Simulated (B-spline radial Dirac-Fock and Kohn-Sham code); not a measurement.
**Neutral polonium: differential elastic cross section for electrons at 334 eV**

The computed values come from a B-spline atomic structure program: relativistic (Dirac) partial waves in the static field of the Dirac-Fock atom with Furness-McCarthy exchange, without polarisation or absorption potentials.

```csv
θ (°),dσ/dΩ (a₀²/sr),Sherman function
0,126,0.000
10,47.1,0.006
20,10.6,0.017
30,1.78,-0.013
40,0.566,-0.132
50,1.49,0.008
60,1.21,0.068
70,0.263,0.211
80,0.0496,-0.601
90,0.423,-0.209
100,0.494,-0.169
110,0.178,-0.216
120,0.00772,0.544
130,0.0859,0.238
140,0.0823,0.146
150,0.0208,-0.285
160,0.309,-0.057
170,0.940,-0.016
180,1.29,0.000
```

The total elastic cross section is 21.1 a₀², the first transport cross section 4.05 a₀² and the second, weighted with (3/2) sin²θ, 6.39 a₀². The mean deflection is ⟨1 − cos θ⟩ = 0.192, and 6.9 % of the collisions scatter beyond 90°.

On this grid of angles the cross section has minima near 40°, 80°, 120°, 150°, from interference among the few low partial waves with large phase shifts.

Phase shifts modulo π (rad) for κ = −1 to −5: 0.094, 0.914, -1.543, -1.193, -0.858.
